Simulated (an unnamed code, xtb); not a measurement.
One start relaxed at several levels (xtb for GFN2-xTB, else the unnamed code in def2-TZVP; the unnamed code runs restricted): diboron tetrafluoride (intended: SMILES FB(F)B(F)F), reference geometry (rough xTB geometry).

```xyz
6

F      1.2187    -1.0082     1.1116
B      0.0870    -0.6676     0.5350
F     -0.9067    -1.4633     0.8659
B     -0.0835     0.6682    -0.5340
F      0.5506     0.7713    -1.6827
F     -0.8661     1.6997    -0.2958
```
Charge 0, spin multiplicity 1.

Bonds are judged by distance (1.2 times the sum of covalent radii, 1.32 for bridging hydrogen, 1.5 where pieces are held stiffly; atoms across a flat four-ring of two O, N, S or halogen bridges, and doubly bridged s-block atoms, are not joined).

| level | first stationary point | lowering from it (kcal/mol) | final structure | point group | B–B bonds (Å) | B–F bonds (Å) | lowest mode (cm⁻¹) | rough cost (core-s, shared machine) |
|---|---|---|---|---|---|---|---|---|
| GFN2-xTB | minimum | 0.0 | same bonds | D2d | 1.718 | 1.316 | 26 | - |
| PBE | very flat minimum (lowest mode 14 cm⁻¹; its symmetry is not resolved) | 0.0 | same bonds | D2d | 1.722 | 1.332 | 14 | 200 |
| B3LYP (VWN5) | very flat minimum (lowest mode 13 cm⁻¹; its symmetry is not resolved) | 0.0 | same bonds | D2d | [?] | [?] | 13 | 300 |

Task: Estimate the withheld B3LYP (VWN5) entries.

Result: 
- B3LYP (VWN5), B–B bonds (Å): 1.720
- B3LYP (VWN5), B–F bonds (Å): 1.323
